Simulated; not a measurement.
Reactions of CH$_{5}$Cl$_{2}$GeN (`[CH3][Ge]([NH2])([Cl])[Cl]`).

Gas-phase electronic energies from the program, PBE0-D4/def2-TZVP geometries. CCSD(T)/CBS adds triple-zeta CCSD(T) − MP2 to the extrapolated MP2 energy (def2 sets, frozen cores). This one scheme is used for every species, atoms too. No spin–orbit coupling; open shells (•) take unrestricted orbitals. Spin–orbit coupling would lower the free atoms: a little for C, Cl; clearly for Ge. For Ge outer-core shells are correlated without core-valence functions, so the limit isn't a true one: a few kJ/mol of doubt a bond, and 10 to 20 or more in all where bonds break to atoms. Scalar relativity is left out up to krypton. Each species was taken in one conformer, which may not be the lowest.

**Question.** Order these by ΔE at CCSD(T)/CBS, lowest first. (Estimate.)
A. `[CH3][Ge]([NH2])([Cl])[Cl]` + HCl → `[CH3][Ge]([Cl])([Cl])[Cl]` + NH₃
B. `[CH3][Ge]([NH2])([Cl])[Cl]` + CH₃OH → `C[O][Ge]([CH3])([NH2])[Cl]` + HCl
C. `[CH3][Ge]([NH2])([Cl])[Cl]` + HCl → `[NH2][Ge]([Cl])([Cl])[Cl]` + CH₄
D. `[CH3][Ge]([NH2])([Cl])[Cl]` → C• + 2 Cl• + Ge• + 5 H• + N•
E. `[CH3][Ge]([NH2])([Cl])[Cl]` → `CCl` + `[NH2][Ge][Cl]`
F. `[CH3][Ge]([NH2])([Cl])[Cl]` → `C[NH][GeH]([Cl])[Cl]`

**Answer.** C (-72.1 kJ/mol), A (-60.0 kJ/mol), B (+26.1 kJ/mol), F (+81.4 kJ/mol), E (+177.0 kJ/mol), D (+3398.0 kJ/mol).

Largest T1 diagnostic: 0.013, for `[NH2][Ge][Cl]`.

Wall times of runs on species here (2 to 14 atoms): PBE0-D4/def2-TZVP relaxation (11 runs), 0.65 to 72 s each on 2 to 4 threads, plus one NVIDIA H100 GPU for one of the runs; PBE0-D4/def2-TZVP vibrational analysis (10 runs), 1.5 s to 6 min each on 2 to 4 threads. They ran on various AMD EPYC and Arm Neoverse processors (where recorded). Some hosts and some GPUs were shared, so the times are rough. The program was a development build.
